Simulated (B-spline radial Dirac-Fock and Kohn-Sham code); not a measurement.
# Two-hole binding energies of Cm⁶¹⁺

System: curium as Cm⁶¹⁺, configuration [Ar] 3d10 4s2 4p5.

Calculated with a radial finite-basis atomic code, using Dirac-Fock (average of configuration) total-energy differences with a finite nucleus, the Breit interaction including its frequency dependence, and self-energy and vacuum-polarisation corrections. U is the two-hole binding energy less the two single-hole energies, the effective repulsion of the holes after relaxation. Each two-hole energy is an average over J within one jj subconfiguration.

| holes | E(a) (eV) | E(b) (eV) | E(ab) (eV) | U (eV) |
| --- | --- | --- | --- | --- |
| 1s⁻² | 131944.6 | 131944.6 | 266174.0 | 2284.9 |
| 1s⁻¹ 2p1/2⁻¹ | 131944.6 | 27344.3 | 160057.1 | 768.2 |
| 1s⁻¹ 3d3/2⁻¹ | 131944.6 | 7750.4 | 139925.0 | 230.1 |
| 1s⁻¹ 3d5/2⁻¹ | 131944.6 | 7523.7 | 139686.7 | 218.4 |
| 2s⁻² | 28213.6 | 28213.6 | 56854.0 | 426.8 |
| 2p1/2⁻² | 27344.3 | 27344.3 | 55235.4 | 546.7 |
| 2s⁻¹ 3p1/2⁻¹ | 28213.6 | 9472.9 | 37912.3 | 225.8 |
| 2s⁻¹ 3d5/2⁻¹ | 28213.6 | 7523.7 | 35950.9 | 213.5 |
| 2p1/2⁻¹ 3d3/2⁻¹ | 27344.3 | 7750.4 | 35317.7 | 223.0 |
| 2p1/2⁻¹ 3d5/2⁻¹ | 27344.3 | 7523.7 | 35086.2 | 218.2 |
| 3p1/2⁻² | 9472.9 | 9472.9 | 19127.2 | 181.4 |
| 3d3/2⁻² | 7750.4 | 7750.4 | 15679.4 | 178.7 |
| 3d3/2⁻¹ 3d5/2⁻¹ | 7750.4 | 7523.7 | ? | ? |
| 3d5/2⁻² | 7523.7 | 7523.7 | 15220.3 | 172.9 |

Q: Give the missing two-hole energy and U.

A: E(ab) = 15450.9 eV and U = 176.8 eV.
